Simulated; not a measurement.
The flerovium anion Fl- inside a hard spherical wall (all orbitals vanish at R), configuration held at [Rn] 5f14 6d10 7s2 7p3 and not refilled when levels cross. All-electron calculation, scalar-relativistic Kohn-Sham, PBE, spin-polarised, spherical densities, finite nucleus; open shells are filled with parallel spins first (spin-orbit coupling, left out, can overturn this in heavy ions); Fermi nuclear charge, rms radius 6.1 fm (estimated from 0.836 A^(1/3) + 0.57 fm). Program: a radial shooting solver on a logarithmic mesh with Libxc functionals. Eigenvalues in eV for spin up, with the zero of energy where the potential of the charges vanishes at infinity; a dash marks a level that is unbound or too diffuse for the functional's potential to be trusted. A positive occupied level is held by the wall or, in an anion where self-interaction has pushed it up, behind a barrier. The pressure on the wall is -dE/dV.

| R (bohr) | E (hartree) | kinetic (hartree) | e(6p) | e(6d) | e(7s) | e(7p) | e(7d, empty) | e(6f, empty) | pressure (GPa) |
|---|---|---|---|---|---|---|---|---|---|
| 20 | -49230.8708 | 66227.245 | -72.046 | -11.784 | -10.425 | 0.919 | 2.433 | 2.947 | 0.000364 |
| 15 | -49230.8698 | 66227.249 | -71.906 | -11.645 | -10.289 | 1.026 | 3.404 | 4.396 | 0.00466 |
| 12 | -49230.8668 | 66227.261 | -71.633 | -11.374 | -10.032 | 1.232 | 4.448 | 6.062 | 0.0328 |
| 10 | -49230.8592 | 66227.291 | -71.188 | -10.934 | -9.623 | 1.574 | 5.636 | 7.918 | 0.153 |
| 7 | -49230.7949 | 66227.525 | -69.290 | -9.085 | -7.975 | 3.248 | 9.956 | 13.540 | 2.55 |
| 3.5 | -49228.6849 | 66236.455 | -54.378 | 4.544 | 5.533 | 24.579 | 50.136 | 41.667 | 593 |

Timing: 6 timed runs behind this took 0.34 to 0.38 s of wall time each (median 0.38 s), on one thread (processor not recorded).
